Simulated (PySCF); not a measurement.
# Running PySCF for NaAt

File input.py (PySCF 2.14):

```python
from pyscf import gto, scf, mp

mol = gto.M(
    atom='Na 0 0 0; At 0 0 2.79',
    basis='def2-tzvp',
    ecp={'At': 'def2-tzvp'},
    charge=0,
    spin=0,
    verbose=3,
)
mf = scf.RHF(mol)
field = 0.005  # electric field along z, atomic units
h = mf.get_hcore() + field*mol.intor('int1e_r')[2]
mf.get_hcore = lambda *args: h
e_nuc = mol.energy_nuc() - field*mol.atom_charges() @ mol.atom_coords()[:, 2]
mf.energy_nuc = lambda *args: e_nuc
mf.kernel()
mp.MP2(mf, frozen=5).kernel()
mf.dip_moment()
print('orbital energies (hartree):', mf.mo_energy[..., max(0, mol.nelec[1]-3):mol.nelec[0]+3].round(4))
```

```bash
$ OMP_NUM_THREADS=1 python input.py
```

The log:

```
converged SCF energy = -423.273581767073
E(RMP2) = -423.965949397469  E_corr = -0.692367630395871
E(SCS-RMP2) = -423.892718992376  E_corr = -0.61913722530242
Dipole moment(X, Y, Z, Debye):  0.00000, -0.00000, -8.49788
orbital energies (hartree): [-0.2872 -0.2669 -0.2669 -0.0304  0.0405  0.0405]
```

In short: E(SCF) = -423.273582 Eh, E(MP2) − E(SCF) = -0.69237 Eh, μz(SCF) = -8.50 D.

Hardware: Arm Neoverse V2, 1 thread, shared host. Wall time 1.8 s.

Stability towards an unrestricted solution was not tested. The bond length is a typed value, not an optimised one.
